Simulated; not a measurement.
Dispersion coefficients C6 (hartree bohr^6) between ground-configuration atoms and ions, from the Casimir-Polder integral (3/pi) of alpha_A(iw) alpha_B(iw). All-electron calculation, scalar-relativistic Kohn-Sham, LB94 model potential, spin-unpolarised, spherical densities, finite nucleus; Fermi nuclear charge, rms radius of each element as measured or else 0.836 A^(1/3) + 0.57 fm. Program: a radial shooting solver on a logarithmic mesh with Libxc functionals. Response by self-consistent Sternheimer equations with the Hartree and adiabatic LDA kernel, the relativistic mass of each level held fixed and spin-orbit coupling left out. For heavy and open-shell atoms this level of theory can miss by tens of per cent.

C6,Sm+,Sg,Zn3+,Pa,Fr+,Tc,Os+,W
Sm+,458.0,,,,,,,
Sg,522.4,621.6,,,,,,
Zn3+,26.93,35.06,3.354,,,,,
Pa,943.1,1063,50.79,1955,,,,
Fr+,273.1,341.9,23.04,542.2,203.5,,,
Tc,521.6,605.0,30.99,1073,319.9,600.0,,
Os+,275.3,335.8,20.98,553.3,192.5,320.4,185.4,
W,525.0,615.8,32.69,1076,330.7,606.1,328.7,614.2

Static polarisabilities (bohr^3): Sm+ ([Xe] 4f6 6s1) 56.28, Sg ([Rn] 5f14 6d4 7s2) 50.70, Zn3+ ([Ar] 3d9) 1.466, Pa ([Rn] 5f2 6d1 7s2) 122.3, Fr+ ([Rn]) 19.90, Tc ([Kr] 4d5 5s2) 57.37, Os+ ([Xe] 4f14 5d6 6s1) 23.26, W ([Xe] 4f14 5d4 6s2) 54.23. The combination rule 2 Ca Cb / ((alpha_b/alpha_a) Ca + (alpha_a/alpha_b) Cb) gives 27.46 for Tc-Zn3+, against 30.99 from the integral.

Cost: 8 timed runs behind this needed 0.4 to 4.6 s of wall time each (median 1.1 s), on one thread (processor not recorded).
